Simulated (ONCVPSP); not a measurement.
# Cutoff test, astatine (At), ONCV

At (Z = 85), optimised norm-conserving Vanderbilt (ONCV), made with ONCVPSP 4.0.1 (LDA (Perdew-Zunger), scalar-relativistic). Core [Xe], reference 4f14 5d10 6s1.5 6p5.5. Waves: 6s: rc 1.75 bohr, ncon 3, nbas 8, qcut 3.3 1/bohr, 3 projectors, debl 2.5 Ha; 6p: rc 1.75 bohr, ncon 3, nbas 8, qcut 4.9 1/bohr, 2 projectors, debl 3.5 Ha; 5d: rc 1.35 bohr, ncon 5, nbas 10, qcut 13.7 1/bohr, 2 projectors, debl 1.2 Ha; 4f: rc 0.45 bohr, ncon 4, nbas 9, qcut 34.8 1/bohr, 2 projectors, debl 3.3 Ha. Local part: polynomial inside 0.40 bohr (lpopt 4, dvloc0 0 Ha). Core correction: none.

In the d channel the program set the typed energies aside and used -1.489, 0.250 Ha. In the f channel the program set the typed energies aside and used -7.193, 0.250 Ha.

**Question.** For each optimised wave give the share of its norm inside rc, the residual kinetic energy above qcut (Ha) and the cutoffs (Ha) for errors of 10, 1, 0.1 and 0.01 mHa per electron.

**Answer.**

```tsv
wave	norm inside rc	residual KE	10 mHa	1 mHa	0.1 mHa	0.01 mHa
6s	0.414	1.2e-02	5.8	39.9	79.2	not reached
s projector 2	0.089	3.6e-02	7.1	23.1	61.9	131.6
s projector 3	0.065	2.9e-01	15.7	66.8	107.4	166.8
6p	0.164	2.6e-04	4.6	7.4	61.5	121.2
p projector 2	0.110	1.9e-02	25.3	96.2	not reached	not reached
5d	0.751	7.0e-08	25.7	55.5	68.3	78.0
d projector 2	0.039	5.3e-09	18.0	26.2	55.5	68.3
4f	0.640	1.9e-04	500.5	562.1	754.4	1753.1
f projector 2	0.000	2.8e-07	173.0	322.6	431.7	514.6
```

The occupied waves need 562 Ha and 754 Ha for 1 and 0.1 mHa. Rows with under 1 % of the norm inside rc give no meaningful cutoff. Note: ghosts flagged at negative energy: s at -1392.3 eV, s at -184.4 eV, p at -1224.9 eV, p at -75.0 eV; GHOST(+) flagged for d at 51.3 eV, s at 257.2 eV. A true bound ghost makes a file unfit for plane-wave use.

The ONCVPSP run behind this took 8.2 s of wall time on one thread (processor not recorded).
